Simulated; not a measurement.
Values are calculated unless marked as measured or tabulated.
Task: The mean radii <r> (bohr) of the occupied orbitals of an atom or ion are listed with their occupations. Level of theory: non-relativistic Kohn-Sham, LB94 model potential, spin-polarised, spherical densities, point nucleus (a radial shooting solver on a logarithmic mesh with Libxc functionals).

orbital  occ.      <r>
1s up       1  0.01510
1s down     1  0.01510
2s up       1  0.06297
2s down     1  0.06297
2p up       3  0.05303
2p down     3  0.05303
3s up       1   0.1554
3s down     1   0.1554
3p up       3   0.1470
3p down     3   0.1470
3d up       5   0.1269
3d down     5   0.1269
4s up       1   0.3240
4s down     1   0.3243
4p up       3   0.3214
4p down     3   0.3216
4d down     5   0.3133
4d up       5   0.3130
4f up       7   0.2910
4f down     7   0.2912
5s up       1   0.5930
5s down     1   0.5912
5p up       2   0.6009

Name the element and its charge. Open shells, if any, are filled with parallel spins first.

Result: Z = 100, fermium, charge +36: Fm36+ in [Kr] 4d10 4f14 5s2 5p2. The 1s radius gives Z: for a bare nucleus <r> = 1.5/Z, 0.015 bohr for Z = 100, and screening makes it slightly larger (0.01510 here). The occupations add up to 64, and the charge is Z minus that.

Time and hardware: the calculation behind this took 0.2 s (wall time) on one thread (processor not recorded).
